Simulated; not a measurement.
**Nudged elastic band run: CH₆ClMgN**

input.yaml

```yaml
crystal:
  periodic: [false, false, false]
  atoms:
    - { symbol: Mg, position_ang: [-0.446566, -0.397442, -1.189309] }
    - { symbol: "N", position_ang: [1.406732, -0.724425, -1.274912] }
    - { symbol: Cl, position_ang: [-2.616894, -0.232654, -1.619596] }
    - { symbol: H, position_ang: [0.013546, -0.398324, 1.347358] }
    - { symbol: C, position_ang: [-0.47226, 0.590396, 1.323334] }
    - { symbol: H, position_ang: [1.91469, -1.119139, -2.061005] }
    - { symbol: H, position_ang: [2.091654, -0.512702, -0.555807] }
    - { symbol: H, position_ang: [-0.506518, 0.969842, 2.35246] }
    - { symbol: H, position_ang: [-1.507093, 0.525107, 0.951728] }
    - { symbol: H, position_ang: [0.12271, 1.29934, 0.725649] }
magnetization:
  spin_polarized: true
basis:
  gaussian: { orbitals: def2-SVP }
hamiltonian:
  xc: pbe0
  dispersion: d4
neb:
  order_check: false
  images: 5
  f_tol: 0.05
  max_iterations: 60
  final_atoms:
    - { symbol: Mg, position_ang: [-0.74714571, 0.00197778, -0.50698088] }
    - { symbol: "N", position_ang: [1.28367229, -0.76187217, -0.8476978] }
    - { symbol: Cl, position_ang: [-1.600681, -0.61824618, -2.49632896] }
    - { symbol: H, position_ang: [1.97455777, -0.57510299, -0.12056526] }
    - { symbol: C, position_ang: [-0.93355793, 0.89374304, 1.38405402] }
    - { symbol: H, position_ang: [1.26012979, -1.77376478, -0.98621091] }
    - { symbol: H, position_ang: [1.65151227, -0.38033737, -1.72125628] }
    - { symbol: H, position_ang: [-0.68866782, 0.18897304, 2.20020529] }
    - { symbol: H, position_ang: [-1.9502082, 1.2704707, 1.58966297] }
    - { symbol: H, position_ang: [-0.24961044, 1.75415791, 1.50501782] }
  initial_path:
    images:
      - { positions_ang: [[-0.446566, -0.397442, -1.189309], [1.406732, -0.724425, -1.274912], [-2.616894, -0.232654, -1.619596], [0.013546, -0.398324, 1.347358], [-0.47226, 0.590396, 1.323334], [1.91469, -1.119139, -2.061005], [2.091654, -0.512702, -0.555807], [-0.506518, 0.969842, 2.35246], [-1.507093, 0.525107, 0.951728], [0.12271, 1.29934, 0.725649]] }
      - { positions_ang: [[-0.62066212, -0.31919294, -1.22627523], [1.39760942, -0.70251827, -1.08326795], [-2.73920187, -0.1232077, -1.74590586], [0.20533589, -0.30054166, 0.97736583], [-0.4366479, 0.55824668, 1.23670436], [1.86273782, -1.26767914, -1.52237611], [2.11682234, -0.36637273, -0.69026364], [-0.25545402, 0.77194166, 2.21863757], [-1.44890473, 0.36312054, 1.0601207], [-0.08163382, 1.38620255, 0.77516033]] }
      - { positions_ang: [[-0.79475824, -0.24094387, -1.26324147], [1.38848683, -0.68061155, -0.8916239], [-2.86150975, -0.0137614, -1.87221573], [0.39712578, -0.20275932, 0.60737367], [-0.40103581, 0.52609736, 1.15007473], [1.81078564, -1.41621927, -0.98374723], [2.14199067, -0.22004346, -0.82472027], [-0.00439004, 0.57404133, 2.08481513], [-1.39071645, 0.20113407, 1.16851341], [-0.28597764, 1.4730651, 0.82467166]] }
      - { positions_ang: [[-0.96885436, -0.16269481, -1.3002077], [1.37936425, -0.65870482, -0.69997985], [-2.98381762, 0.09568491, -1.99852559], [0.58891567, -0.10497698, 0.2373815], [-0.36542371, 0.49394804, 1.06344509], [1.75883346, -1.56475941, -0.44511834], [2.16715901, -0.07371418, -0.95917691], [0.24667394, 0.37614099, 1.9509927], [-1.33252818, 0.03914761, 1.27690611], [-0.49032146, 1.55992765, 0.87418299]] }
      - { positions_ang: [[-0.89495148, -0.10780395, -1.03579876], [1.34746693, -0.69309394, -0.74921917], [-2.52277208, -0.14229212, -2.16446005], [1.05079637, -0.26168565, 0.11806591], [-0.55480179, 0.62721304, 1.17031474], [1.5925989, -1.63442786, -0.62548253], [1.99527676, -0.17592191, -1.21320336], [-0.06510665, 0.31375168, 2.03406356], [-1.53842152, 0.44958864, 1.3811584], [-0.41008445, 1.62467107, 1.08446127]] }
      - { positions_ang: [[-0.8210486, -0.05291308, -0.77138982], [1.31556961, -0.72748305, -0.79845848], [-2.06172654, -0.38026915, -2.33039451], [1.51267707, -0.41839432, -0.00124967], [-0.74417986, 0.76047804, 1.27718438], [1.42636435, -1.70409632, -0.80584672], [1.82339451, -0.27812964, -1.46722982], [-0.37688723, 0.25136236, 2.11713443], [-1.74431486, 0.86002967, 1.48541068], [-0.32984745, 1.68941449, 1.29473954]] }
      - { positions_ang: [[-0.74714571, 0.00197778, -0.50698088], [1.28367229, -0.76187217, -0.8476978], [-1.600681, -0.61824618, -2.49632896], [1.97455777, -0.57510299, -0.12056526], [-0.93355793, 0.89374304, 1.38405402], [1.26012979, -1.77376478, -0.98621091], [1.65151227, -0.38033737, -1.72125628], [-0.68866782, 0.18897304, 2.20020529], [-1.9502082, 1.2704707, 1.58966297], [-0.24961044, 1.75415791, 1.50501782]] }
```

Run as:

```bash
$ dft run input.yaml --threads 2 --pin off --max-ram 3072MiB --backend cpu --events-out ev --progress --plain --runs-dir out
```

Output, in part (warnings, iteration lines, the closing report on the highest movable image, with atoms numbered from 0):

```
NEB end point (image 0): max|allowed force component| = 8.830e-3 eV/Å (the criterion of neb.relax_end_points is 1.000e-2)
NEB end point (image 6): max|allowed force component| = 9.495e-3 eV/Å (the criterion of neb.relax_end_points is 1.000e-2)
NEB iter   1: max|band force component| = 1.435e1 eV/Å  barrier→ = 3.1618 eV  barrier← = 3.4258 eV  Δτ_max = 0.2000 Å  (197 SCF iters)
NEB iter   2: max|band force component| = 1.601e0 eV/Å  barrier→ = 1.1486 eV  barrier← = 1.4126 eV  Δτ_max = 0.2000 Å  (151 SCF iters)
NEB iter   3: max|band force component| = 1.532e0 eV/Å  barrier→ = 1.0047 eV  barrier← = 1.2688 eV  Δτ_max = 0.1843 Å  (146 SCF iters)
NEB iter   4: max|band force component| = 3.155e-1 eV/Å  barrier→ = 0.9319 eV  barrier← = 1.1959 eV  CI = image 3  Δτ_max = 0.1289 Å  (150 SCF iters)
NEB iter   5: max|band force component| = 2.292e-1 eV/Å  barrier→ = 0.9080 eV  barrier← = 1.1720 eV  CI = image 3  Δτ_max = 0.1146 Å  (153 SCF iters)
NEB iter   6: max|band force component| = 1.423e-1 eV/Å  barrier→ = 0.8996 eV  barrier← = 1.1636 eV  CI = image 3  Δτ_max = 0.0712 Å  (152 SCF iters)
NEB iter   7: max|band force component| = 3.821e-2 eV/Å  barrier→ = 0.8994 eV  barrier← = 1.1634 eV  CI = image 3  Δτ_max = 0.0000 Å  (299 SCF iters)
Total energy: -20575.99186645 eV, -756.1537541838 hartree
Atom 0 at    -0.738841    -0.159642    -1.018040 Å, force    -0.015242     0.011323    -0.014465 eV/Å
Atom 1 at     1.200265    -0.639987    -0.782254 Å, force     0.020085    -0.009243    -0.006587 eV/Å
Atom 2 at    -2.584537    -0.059395    -2.239033 Å, force     0.001341    -0.000508     0.002384 eV/Å
Atom 3 at     0.614406    -0.075178     0.297683 Å, force    -0.017192    -0.002262     0.025210 eV/Å
Atom 4 at    -0.382007     0.526943     1.119801 Å, force    -0.007958    -0.000688    -0.005245 eV/Å
Atom 5 at     1.548967    -1.588950    -0.643301 Å, force    -0.003041     0.000441     0.003389 eV/Å
Atom 6 at     1.974916    -0.104352    -1.175242 Å, force    -0.002641     0.001994    -0.003015 eV/Å
Atom 7 at     0.274831     0.423871     1.998067 Å, force     0.006148     0.009062     0.006598 eV/Å
Atom 8 at    -1.340173     0.065395     1.434284 Å, force     0.016060    -0.007394    -0.007374 eV/Å
Atom 9 at    -0.567826     1.611294     1.007933 Å, force     0.002440    -0.002725    -0.000895 eV/Å
Dipole moment:     0.778207    -0.123465     0.320231 e Å
```

The run converged. A vibrational analysis at the climbing image gives one clearly imaginary mode, 1357i cm⁻¹: a first-order saddle point. The orbitals stay closed-shell, which can raise the energy where a bond breaks towards radicals; this wasn't checked here.

Final band (atoms are numbered from 1 in the order of the input):

| image | path coordinate (Å) | energy (kJ/mol) | H4–C5 (Å) | N2–H4 (Å) |
| --- | --- | --- | --- | --- |
| 0 | 0.00 | 0.0 | 1.10 | 2.99 |
| 1 | 1.17 | 1.9 | 1.10 | 2.59 |
| 2 | 2.34 | 9.4 | 1.11 | 2.30 |
| 3 | 3.50 | 86.8 | 1.43 | 1.35 |
| 4 | 4.67 | -4.4 | 2.44 | 1.03 |
| 5 | 5.83 | -24.1 | 3.31 | 1.02 |
| 6 | 6.99 | -25.5 | 3.59 | 1.02 |

Run time: 2.3 min on 2 threads of Arm Neoverse V1, on a shared host, peak memory 0.27 GiB.
